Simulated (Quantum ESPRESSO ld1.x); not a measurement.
Species: Ra. Configuration: [Rn] 7s2.

Method: scalar-relativistic Kohn-Sham, LDA (Slater exchange, Perdew-Zunger correlation), spin-polarised, spherical densities, point nucleus; computed with ld1.x of Quantum ESPRESSO 7.5.

Energy parts (hartree):
total: -24961.541
kinetic: 28873.736
electron-nucleus: -62813.286
Hartree: 9401.597
exchange-correlation: -423.588

Orbitals (lengths in bohr, moments of r in powers of bohr; <r^-3> diverges for s and p1/2; r(90%) holds 90 % of the orbital's charge):
orbital  occ.  eigenvalue (hartree)  r(90%)  <r^-3>      <r>       <r^4>
1s          2              -3828.00  0.0268       -  0.01456   2.471e-07
2s          2              -703.544  0.0954       -  0.06119  0.00003458
2p          6              -592.747  0.0922   39410  0.05641  0.00003026
3s          2              -174.503   0.232       -   0.1579    0.001227
3p          6              -143.397   0.241    9392   0.1612    0.001422
3d         10              -114.579   0.226    1084   0.1463    0.001093
4s          2              -42.7803   0.492       -   0.3440     0.02555
4p          6              -32.6051   0.533    2409   0.3690     0.03497
4d         10              -21.7579   0.570   250.6   0.3845     0.04493
4f         14              -10.0253   0.606   54.35   0.3877     0.05762
5s          2              -8.91369    1.03       -   0.7309      0.5039
5p          6              -5.86524    1.18   531.0   0.8254      0.8454
5d         10              -2.54485    1.46   42.52   0.9962       1.981
6s          2              -1.29297    2.39       -    1.671       14.20
6p          6              -0.61379    3.05   75.53    2.097       37.94
7s          2              -0.12586    6.84       -    4.676       938.8

The highest occupied level is 7s at -3.425 eV. Summed over all electrons, <r^2> = 108.5 bohr^2, which gives a Langevin (diamagnetic) susceptibility term of -85.9 x 10^-6 cm^3/mol. The density falls to 0.001 e/bohr^3 at r = 5.48 bohr.

Cost: the calculation behind this took 1 s of wall time on one thread (processor not recorded).
